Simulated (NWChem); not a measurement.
Isomers of C$_{3}$H$_{4}$F$_{2}$O, each optimised at B3LYP/6-31G* with NWChem, gas phase unless a solvent is named. Flexible species stand in one conformer each, which need not be the lowest. Pople sets run with spherical d functions. Relative energies count from the lowest isomer at each level and are electronic, without zero-point energy, on those geometries.

A: O=CCC(F)F
B: O1CC(F)(F)C1
C: CC(=O)C(F)F
D: O[C@H]1CC1(F)F

| quantity | A | B | C | D |
|---|---|---|---|---|
| relative energy, Hartree-Fock/def2-SVP (kcal/mol) | 0.6 | … | 0.0 | 31.7 |
| relative energy, PBE0/def2-SVP (kcal/mol) | 1.8 | … | 0.0 | 23.3 |
| dipole (D), B3LYP/6-31G* | 2.68 | … | 1.16 | 0.75 |

### Question
Complete the blanks.

### Answer

- relative energy, Hartree-Fock/def2-SVP (kcal/mol), B: 25.2
- relative energy, PBE0/def2-SVP (kcal/mol), B: 19.8
- dipole (D), B3LYP/6-31G*, B: 0.06
